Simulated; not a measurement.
Es3+, configuration [Rn] 5f10. Method: non-relativistic Kohn-Sham, PBEsol, spin-polarised, spherical densities, point nucleus; open shells are filled with parallel spins first (spin-orbit coupling, left out, can overturn this in heavy ions); relativity is left out, which matters for an element this heavy; computed with a radial shooting solver on a logarithmic mesh with Libxc functionals.

Normalised radial functions P(r) = r R(r), r in bohr:

r,6p up,5f down
0.000684,0.0005,0.0000
0.00079,0.0006,0.0000
0.0009123,0.0008,0.0000
0.001062,0.0011,0.0000
0.001227,0.0014,0.0000
0.001428,0.0019,0.0000
0.001649,0.0025,0.0000
0.001905,0.0033,0.0000
0.002217,0.0044,0.0000
0.002561,0.0058,0.0000
0.002957,0.0076,0.0000
0.003443,0.0100,0.0000
0.003976,0.0130,0.0000
0.004592,0.0168,0.0000
0.005345,0.0219,0.0000
0.006173,0.0280,0.0000
0.007187,0.0360,0.0001
0.0083,0.0454,0.0001
0.009585,0.0566,0.0002
0.01116,0.0706,0.0003
0.01289,0.0859,0.0005
0.01488,0.1029,0.0008
0.01733,0.1220,0.0014
0.02001,0.1399,0.0023
0.02311,0.1560,0.0039
0.0269,0.1681,0.0065
0.03107,0.1718,0.0106
0.03617,0.1634,0.0173
0.04177,0.1402,0.0271
0.04824,0.0996,0.0418
0.05616,0.0375,0.0646
0.06486,-0.0358,0.0954
0.07491,-0.1147,0.1371
0.0872,-0.1889,0.1950
0.1007,-0.2323,0.2630
0.1172,-0.2300,0.3460
0.1354,-0.1706,0.4291
0.1564,-0.0575,0.5054
0.182,0.0972,0.5621
0.2102,0.2374,0.5745
0.2428,0.3232,0.5291
0.2827,0.3107,0.4054
0.3264,0.1865,0.2146
0.377,-0.0227,-0.0356
0.4389,-0.2682,-0.3353
0.5069,-0.4407,-0.6149
0.5901,-0.4818,-0.8615
0.6815,-0.3565,-1.0160
0.787,-0.0947,-1.0779
0.9162,0.2565,-1.0478
1.058,0.5746,-0.9492
1.222,0.8080,-0.8091
1.423,0.9208,-0.6432
1.643,0.8989,-0.4890
1.897,0.7788,-0.3508
2.209,0.5930,-0.2305
2.551,0.4081,-0.1436
2.97,0.2424,-0.0798
3.43,0.1300,-0.0415
3.961,0.0604,-0.0193
4.611,0.0225,-0.0074
5.325,0.0073,-0.0026

6p up: eigenvalue -49.203 eV, 4 radial nodes at r = 0.0606, 0.166, 0.372, 0.821 bohr, <r> = 1.66 bohr, 90 % of the charge inside 2.38 bohr. 5f down: eigenvalue -40.611 eV, 1 radial node at r = 0.370 bohr, <r> = 1.02 bohr, 90 % of the charge inside 1.60 bohr.

Run time: the run behind this took 0.29 s on one thread (processor not recorded).
